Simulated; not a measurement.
Reactions of `FC1(F)C[SiH2]1`.

Computed with an electronic-structure code on PBE0-D4/def2-TZVP structures; ΔE is electronic, products minus reactants. CCSD(T)/CBS adds triple-zeta CCSD(T) − MP2 to the extrapolated MP2 energy (def2 sets, frozen cores). This one scheme is used for every species, atoms too. DFT in def2-TZVPP. Open shells (•) are unrestricted, without spin–orbit coupling. Spin–orbit coupling would lower the free atoms: a little for C, F, Si. For Br, Se outer-core shells are correlated without core-valence functions, so the limit isn't a true one: a few kJ/mol of doubt a bond, and 10 to 20 or more in all where bonds break to atoms. Scalar relativity is left out up to krypton. One conformer a species, not always the lowest.

```json
{"reaction": "`FC1(F)C[SiH2]1` → 2 C• + 2 F• + 4 H• + Si•", "CCSD/CBS(def2) (kJ/mol)": "3202", "ωB97M-V (kJ/mol)": "3281", "ωB97X-V (kJ/mol)": "3287", "PBE0-D4 (kJ/mol)": "3282", "CCSD(T)/CBS(def2) (kJ/mol)": "3261"}
{"reaction": "`FC1(F)C[SiH2]1` + HBr → `FC1(Br)C[SiH2]1` + H–F", "CCSD/CBS(def2) (kJ/mol)": "-14", "ωB97M-V (kJ/mol)": "-3", "ωB97X-V (kJ/mol)": "0", "PBE0-D4 (kJ/mol)": "-7", "CCSD(T)/CBS(def2) (kJ/mol)": "-18"}
{"reaction": "`FC1(F)C[SiH2]1` → `F[C@H]1C[Si@@H]1F`", "CCSD/CBS(def2) (kJ/mol)": "-188", "ωB97M-V (kJ/mol)": "-177", "ωB97X-V (kJ/mol)": "-174", "PBE0-D4 (kJ/mol)": "-171", "CCSD(T)/CBS(def2) (kJ/mol)": "-185"}
{"reaction": "`FC1(F)C[SiH2]1` + H₂Se → `FC1([SeH])C[SiH2]1` + H–F", "CCSD/CBS(def2) (kJ/mol)": "-33", "ωB97M-V (kJ/mol)": "-19", "ωB97X-V (kJ/mol)": "-16", "PBE0-D4 (kJ/mol)": "-25", "CCSD(T)/CBS(def2) (kJ/mol)": "-37"}
{"reaction": "`FC1(F)C[SiH2]1` → `C=C[SiH](F)F`", "CCSD/CBS(def2) (kJ/mol)": "-503", "ωB97M-V (kJ/mol)": "-471", "ωB97X-V (kJ/mol)": "-461", "PBE0-D4 (kJ/mol)": "-448", "CCSD(T)/CBS(def2) (kJ/mol)": "-497"}
```

Largest T1 diagnostic: 0.013, for `FC1(F)C[SiH2]1`.

Wall times of runs on species here (2 to 10 atoms): PBE0-D4/def2-TZVPP single point (8 runs), 0.15 to 4.4 s each; wB97X-V/def2-TZVPP single point (8 runs), 0.4 to 13 s each; B97M-V/def2-TZVPP single point (7 runs), 0.45 to 14 s each; PBE0-D4/def2-TZVP relaxation (8 runs), 0.76 to 66 s each; CCSD(T)/def2-TZVPP single point (8 runs), 0.25 s to 4.7 min each; PBE0-D4/def2-TZVP vibrational analysis (7 runs), 1.2 s to 3.5 min each. They ran on 2 to 4 threads of various AMD EPYC and Arm Neoverse processors (where recorded). Some hosts were shared, and the program was a development build.
